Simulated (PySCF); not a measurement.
# How methods differ on the ionisation energy of No⁹⁶⁺

No⁹⁶⁺ [He] 2s2 2p2 [2p1/2^2, M_J = 0] → No⁹⁷⁺ [He] 2s2 2p1 [2p1/2^1, M_J = 1/2], as a difference of total energies. Calculation: PySCF 2.14, in an uncontracted even-tempered set (16 s from 110 bohr⁻², ratio 2.4; 14 p from 140 bohr⁻², ratio 2.4; 5 d from 440 bohr⁻², ratio 2.6; 4 f from 660 bohr⁻², ratio 2.6); the two-component X2C-1e Hamiltonian. Correlated levels: nothing frozen; the 26 highest virtual spinors dropped. "Screened" scales the spin-orbit matrix elements by Boettger's factors to mimic the two-electron term; Breit and QED terms are absent.

| method | ionisation energy (eV) |
| --- | --- |
| GHF (spin-free) | 35494.2 |
| GMP2 (spin-free) | 35495.0 |
| GHF (screened spin-orbit) | 40585.2 |
| GMP2 (screened spin-orbit) | 40587.4 |

Question: How much does correlation contribute at GMP2 (screened spin-orbit)?

Answer: 40587.4 − (40585.2) = 2.2 eV, measured against GHF (screened spin-orbit).

For this ion Breit and QED terms and the two-electron picture change, all absent here, outweigh the correlation shift from GHF to GMP2.

The spin-free rows relax to the high-spin LS determinant and lack the spin-orbit shift.

The labels give the starting determinants; with spin-orbit coupling the two ends relaxed to ⟨J²⟩ = 0.00, ⟨L²⟩ = 1.33, ⟨S²⟩ = 1.33 and ⟨J²⟩ = 0.75, ⟨L²⟩ = 2.00, ⟨S²⟩ = 0.75.

For comparison: 40500 ± 400 eV (theoretical estimate listed by NIST; NIST Atomic Spectra Database, ionization energies).
